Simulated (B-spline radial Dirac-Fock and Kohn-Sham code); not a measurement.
**Elastic scattering of 38.4 keV positrons by the Db atom**

The computed values come from a radial finite-basis atomic code: relativistic (Dirac) partial waves in the static field of the Dirac-Fock atom, without polarisation or absorption potentials.

The run's input, task.json:

```json
{"items": [{
  "Z": 105,
  "q": 0,
  "cfg": [[1, 0, 2], [2, 0, 2], [2, 1, 6], [3, 0, 2], [3, 1, 6], [3, 2, 10], [4, 0, 2], [4, 1, 6], [4, 2, 10], [4, 3, 14], [5, 0, 2], [5, 1, 6], [5, 2, 10], [5, 3, 14], [6, 0, 2], [6, 1, 6], [6, 2, 3], [7, 0, 2]],
  "A": 268,
  "rrms": 5.9599,
  "do": "elastic",
  "energies": [[38400.0, 1]],
  "theta": [0, 1, 2, 3, 5, 7, 10, 15, 20, 25, 30, 40, 50, 60, 70, 80, 90, 100, 110, 120, 130, 140, 150, 160, 170, 180]
}]}
```

Run with: `python xray2_run.py task.json out`

```
θ (°)  dσ/dΩ (a₀²/sr)  Sherman function
    0             677             0.000
    1             301             0.000
    2            95.9             0.000
    3            38.4             0.000
    5            9.17             0.000
    7            3.26             0.000
   10            1.09             0.000
   15           0.295             0.001
   20           0.115             0.001
   25          0.0560             0.002
   30          0.0307             0.002
   40          0.0116             0.003
   50         0.00539             0.004
   60         0.00291             0.005
   70         0.00175             0.005
   80         0.00115             0.006
   90        0.000800             0.006
  100        0.000591             0.006
  110        0.000458             0.005
  120        0.000370             0.005
  130        0.000310             0.004
  140        0.000270             0.004
  150        0.000242             0.003
  160        0.000225             0.002
  170        0.000215             0.001
  180        0.000212             0.000
```

The total elastic cross section is 1.84 a₀², the first transport cross section 0.0203 a₀² and the second, weighted with (3/2) sin²θ, 0.0466 a₀². The mean deflection is ⟨1 − cos θ⟩ = 0.0110, and 0.14 % of the collisions scatter beyond 90°.
